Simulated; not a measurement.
Series InCl2X: PBE0-D4/def2-TZVP single points on relaxed structures, gas phase. Core potentials for I, In, no spin–orbit coupling. Binding counts from free atoms in the multiplicity of their measured ground term, without zero-point energy. The structures are stationary points that may keep the symmetry of their start. Remarks come from the PBE and PBE0 runs and from stability tests at other levels; not every state was tested. HOMO above LUMO (over both spins in singlets and doublets, within one spin in higher multiplets; at PBE or PBE0), or a gap under 0.15 eV within one spin, warns that the state may not be the lowest or that an electron is smeared out.

Task: Estimate the order by gap (eV), lowest first.
A. InCl2(SiH3) (InSiH3Cl2) (singlet)
B. InCl2(CN) (InCNCl2) (singlet)
C. InCl2(OH) (InCl2OH) (singlet)
D. InCl2Me (CH3Cl2In) (singlet)
E. InCl2I (InICl2) (singlet)
F. InCl2Br (InBrCl2) (singlet)
G. InCl2F (singlet)
H. InCl2(vinyl) (C2H3Cl2In) (singlet)
I. InCl2H (InHCl2) (singlet)
J. InCl2(CCH) (C2HCl2In) (singlet)

Result: E (5.21), F (5.83), A (6.12), G (6.35), C (6.50), H (6.56), J (6.66), D (6.71), B (6.83), I (6.96).

In full:

```
                 species  atoms    state             geometry  HOMO (eV)  LUMO (eV)  gap (eV)  vertical IE (eV)  vertical triplet (eV)  binding per atom (eV)  point group (within 0.1 Å)                                                                                                                                          remarks
                  InCl2F      4  singlet   r2SCAN-D4/def2-SVP      -9.61      -3.26      6.35             11.74                   4.73                   2.74                         C2v                                gap within one spin near zero at PBE or PBE0 (+1 doublet), gap within one spin near zero at PBE or PBE0 (triplet)
         InCl2H (InHCl2)      4  singlet  r2SCAN-D4/def2-TZVP      -8.92      -1.96      6.96             10.99                   5.23                   2.38                         C2v                                                                                        gap within one spin near zero at PBE or PBE0 (+1 doublet)
       InCl2Br (InBrCl2)      4  singlet   r2SCAN-D4/def2-SVP      -8.99      -3.16      5.83             11.03                   4.42                   2.48                         C2v                                gap within one spin near zero at PBE or PBE0 (+1 doublet), gap within one spin near zero at PBE or PBE0 (triplet)
         InCl2I (InICl2)      4  singlet     PBE0-D4/def2-SVP      -8.32      -3.12      5.21             10.35                   3.89                   2.37                         C2v                                gap within one spin near zero at PBE or PBE0 (+1 doublet), gap within one spin near zero at PBE or PBE0 (triplet)
     InCl2(CN) (InCNCl2)      5  singlet     PBE0-D4/def2-SVP      -9.65      -2.82      6.83             11.66                   5.49                   3.67                           –                                gap within one spin near zero at PBE or PBE0 (+1 doublet), gap within one spin near zero at PBE or PBE0 (triplet)
     InCl2(OH) (InCl2OH)      5  singlet     PBE0-D4/def2-SVP      -9.25      -2.75      6.50             11.22                   4.64                   2.92                          Cs  gap within one spin near zero at PBE or PBE0 (+1 doublet), HOMO above LUMO (+1 doublet), gap within one spin near zero at PBE or PBE0 (triplet)
   InCl2(NH2) (InNCl2H2)      6  singlet     PBE0-D4/def2-SVP      -8.11      -2.24      5.87             10.09                   4.06                   2.91                          Cs                                                                                        gap within one spin near zero at PBE or PBE0 (+1 doublet)
   InCl2(CCH) (C2HCl2In)      6  singlet   r2SCAN-D4/def2-SVP      -8.80      -2.14      6.66             10.76                   4.59                   3.73                           –                                gap within one spin near zero at PBE or PBE0 (+1 doublet), gap within one spin near zero at PBE or PBE0 (triplet)
 InCl2(SiH3) (InSiH3Cl2)      7  singlet     PBE0-D4/def2-SVP      -8.33      -2.20      6.12             10.13                   4.40                   2.71                          Cs                                                                                           gap within one spin near zero at PBE or PBE0 (triplet)
      InCl2Me (CH3Cl2In)      7  singlet   r2SCAN-D4/def2-SVP      -8.53      -1.82      6.71             10.43                   4.78                   3.24                           –                                                                                                                                                –
InCl2(vinyl) (C2H3Cl2In)      8  singlet   r2SCAN-D4/def2-SVP      -8.55      -2.00      6.56             10.37                   4.01                   3.64                          Cs                                                                                        gap within one spin near zero at PBE or PBE0 (+1 doublet)
  InCl2(nPr) (C3H7Cl2In)     13  singlet   r2SCAN-D4/def2-SVP      -8.14      -1.77      6.38              9.86                   4.42                   3.72                           –                                                                                                                                                –
InCl2(OiPr) (C3H7Cl2InO)     14  singlet     PBE0-D4/def2-SVP      -8.14      -2.61      5.53              9.91                   4.05                   3.78                           –                                gap within one spin near zero at PBE or PBE0 (+1 doublet), gap within one spin near zero at PBE or PBE0 (triplet)
```

The gap (eV) runs from 5.21 (InCl2I) to 6.96 (InCl2H). The vertical IE (eV) runs from 9.86 (InCl2(nPr)) to 11.74 (InCl2F). The vertical triplet (eV) runs from 3.89 (InCl2I) to 5.49 (InCl2(CN)).

Wall time of the runs, where recorded: r2SCAN-D4/def2-TZVP relaxation (4 atoms), 3.9 s on 4 threads; PBE0-D4/def2-SVP relaxation (6 runs, 4 to 14 atoms), 4.8 to 56 s each on 2 to 4 threads; PBE0-D4/def2-TZVP single point (39 runs, 4 to 14 atoms), 0.95 to 58 s each on 2 to 4 threads, plus one NVIDIA H100 GPU for 3 of the runs; r2SCAN-D4/def2-SVP relaxation (6 runs, 4 to 13 atoms), 7.5 to 43 s each on 2 to 4 threads. They ran on 2 to 4 threads of various AMD EPYC, Arm Neoverse and Intel Xeon processors, plus one NVIDIA H100 GPU for 3 of the runs. Launch command of the longest: `dft run in.yaml --threads 4 --pin off --events-out ev --progress --plain --max-ram 3916MiB`. The times give a sense of scale, and aren't a controlled comparison. The hosts and some GPUs were shared, and the program was a development build.
